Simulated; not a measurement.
`N=C(N)[TeH]` and `C[SiH2]C(=N)N` differ in one atom or group.

PBE0-D4/def2-TZVP geometries, multiplicity 1. Each molecule was computed in one conformer, which needn't be the lowest.

Elements past krypton have def2 core potentials.  Spin–orbit coupling is left out; it splits and shifts lone-pair levels of the heavy atoms by tenths of an eV.

```
                                          property  `N=C(N)[TeH]`
             HOMO energy (ωB97M-V/def2-TZVPP) / eV          -8.65
                HOMO energy (PBE0/def2-TZVPP) / eV          -6.52
    size of the dipole moment (PBE/def2-TZVPP) / D           1.50
size of the dipole moment (ωB97M-V/def2-TZVPP) / D           1.69
                 LUMO energy (PBE/def2-TZVPP) / eV          -1.84
               HOMO energy (B3LYP/def2-TZVPP) / eV          -6.30
```

**Question.** What does the change do to each property? (Estimate.)

**Answer.** The calculation gave: 
| property | `C[SiH2]C(=N)N` | shift |
| --- | --- | --- |
| HOMO energy (ωB97M-V/def2-TZVPP) / eV | -9.35 | -0.70 |
| HOMO energy (PBE0/def2-TZVPP) / eV | -7.06 | -0.54 |
| size of the dipole moment (PBE/def2-TZVPP) / D | 2.57 | 1.07 |
| size of the dipole moment (ωB97M-V/def2-TZVPP) / D | 2.63 | 0.94 |
| LUMO energy (PBE/def2-TZVPP) / eV | -0.81 | 1.03 |
| HOMO energy (B3LYP/def2-TZVPP) / eV | -6.84 | -0.54 |

With PBE0 the HOMO falls by 0.54 eV and the LUMO rises by 1.24 eV, so the gap widens by about 1.78 eV. PBE moves the HOMO by -0.35 eV and ωB97M-V by -0.70 eV. Dipoles are sizes alone; their direction can turn.

B3LYP here is the variant with VWN-RPA as its local correlation; programs differ in this.

Positive LUMOs are unbound, so they and the gaps depend on the basis.

Wall times of runs on species here (8 to 13 atoms): PBE0-D4/def2-TZVPP single point (2 runs), 2.7 to 3.1 s each on 2 to 4 threads; B97M-V/def2-TZVPP single point, 9 s on 2 threads; wB97M-V/def2-TZVPP single point (2 runs), 11 to 13 s each on 2 to 4 threads; PBE0-D4/def2-TZVP relaxation (2 runs), 44 s each on 2 to 4 threads; PBE0-D4/def2-TZVP vibrational analysis, 1.8 min on 2 threads. They ran on Arm Neoverse V1 or Arm Neoverse V2. The hosts were shared, and the program was a development build.
